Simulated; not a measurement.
Consider the redistribution: `C[N](C)[AlH][NH2]` + `Cl[Si]Br` → `[NH2][AlH][Br]` + `CN(C)[Si]Cl`.

Calculated with an electronic-structure code (gas phase, PBE0-D4/def2-TZVP geometries, no zero-point term in ΔE). CCSD(T)/CBS adds triple-zeta CCSD(T) − MP2 to the extrapolated MP2 energy (def2 sets, frozen cores). Functionals use def2-TZVPP. For Br outer-core shells are correlated without core-valence functions, which leaves a few kJ/mol of doubt a bond. Scalar relativity is left out up to krypton. One conformer a species, not always the lowest.

Is it downhill or uphill in electronic energy at CCSD(T)/CBS, and by how much? (Estimate.)

The calculation gave: Downhill: ΔE = -0.88 eV.

What do these levels give: B97M-V, r2SCANh-D4, r2SCAN0-D4, BHLYP-D4, CAM-B3LYP, HF/def2-TZVPP? (Best estimate.)

The calculation gave: B97M-V -0.82, r2SCANh-D4 -0.87, r2SCAN0-D4 -0.88, BHLYP-D4 -0.86, CAM-B3LYP -0.84, HF/def2-TZVPP -0.91 eV.

Largest T1 diagnostic among the species: 0.013.

At CCSD(T), def2-SVP lies −0.04 eV from the extrapolated value and def2-TZVPP −0.02 eV. From PBE to PBE0 (25 % exact exchange), in def2-TZVPP and without D4, ΔE moves by −0.07 eV.

Wall times of runs on species here (3 to 14 atoms): BHLYP-D4/def2-TZVPP single point (4 runs), 1.1 to 4.2 s each; PBE0-D4/def2-TZVP vibrational analysis (4 runs), 12 s to 3.1 min each. They ran on 2 to 4 threads of Arm Neoverse V1 or Intel Xeon Platinum 8581C (where recorded). Some hosts were shared, and the program was a development build.
